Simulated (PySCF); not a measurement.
Compound: allyl acetate, C5H8O2.
Geometry (PBE0-D3(BJ)/def2-SVP, Å), atoms numbered from 1 in this order:
```xyz
15
C5H8O2 angstrom
C      2.736    0.673   -0.293
C      1.896   -0.188   -0.866
C      0.963   -1.075   -0.106
O     -0.400   -0.760   -0.399
C     -0.962    0.207    0.344
C     -2.362    0.507   -0.107
O     -0.405    0.754    1.258
H      2.779    0.789    0.794
H      3.405    1.299   -0.889
H      1.850   -0.269   -1.959
H      1.136   -0.990    0.977
H      1.081   -2.124   -0.414
H     -3.043    0.404    0.750
H     -2.680   -0.152   -0.923
H     -2.410    1.556   -0.435
```

A calculation gives these core lines: C 1s: 290.49 (area 1), 290.75 (area 1), 291.23 (area 1), 292.41 (area 1), 294.47 (area 1) eV; O 1s: 537.54 (area 1), 539.16 (area 1) eV.

Computed with delta-SCF UKS SCAN, pcX-2 on the ionised atom, pcseg-1 elsewhere, spin-free X2C (PySCF 2.14.0). Geometry: PBE0-D3(BJ)/def2-SVP, one conformer, isolated molecule.

(1) Assign the C 1s lines to atoms.

(2) Order the oxygen atoms by O 1s binding energy.

## Answers

(1) 290.49 eV: C1 (terminal =CH2 carbon); 290.75 eV: C2 (alkene CH carbon); 291.23 eV: C6 (methyl carbon next to a carbonyl); 292.41 eV: C3 (sp3 carbon bound to oxygen); 294.47 eV: C5 (ester carbonyl carbon). The listed C 1s values span 3.98 eV, from C1 (bonded to C (double bond) and 2 H) to C5 (bonded to O (double bond), O and C). The widest gap between neighbouring values is 2.06 eV, between 292.41 and 294.47 eV. Summing the Pauling electronegativity differences to the bonded atoms, each weighted by its formal bond order, gives -0.70 for the lowest site and +2.67 for the highest; no listed site has a larger sum than the highest. The smallest sum, -1.05, belongs to C6, 0.74 eV above the lowest.

(2) 537.54 eV: O7 (ester carbonyl oxygen); 539.16 eV: O4 (ester single-bonded oxygen). The listed O 1s values span 1.62 eV, from O7 (bonded to C (double bond)) to O4 (bonded to 2 C). Summing the Pauling electronegativity differences to the bonded atoms, each weighted by its formal bond order, gives -1.78 for the lowest site and -1.78 for the highest; the sum is the same at every site.

Bonded neighbours of each site: C1: C (double bond) and 2 H; C2: C (double bond), C and H; C3: O, C and 2 H; O4: 2 C; C5: O (double bond), O and C; C6: C and 3 H; O7: C (double bond).

Q: Which effective nuclear charge Zeff reproduces each element's mean 1s value in the hydrogen-like formula E = 13.606 eV × Zeff²?

A: C (Z = 6): mean 291.9 eV, Zeff = 4.63, Z − Zeff = 1.37; O (Z = 8): mean 538.3 eV, Zeff = 6.29, Z − Zeff = 1.71. Means run over the listed sites, weighted by atom count.

Run time: the PySCF run behind this (15 atoms in its input) needed 67 s (wall time) on one thread (processor not recorded).
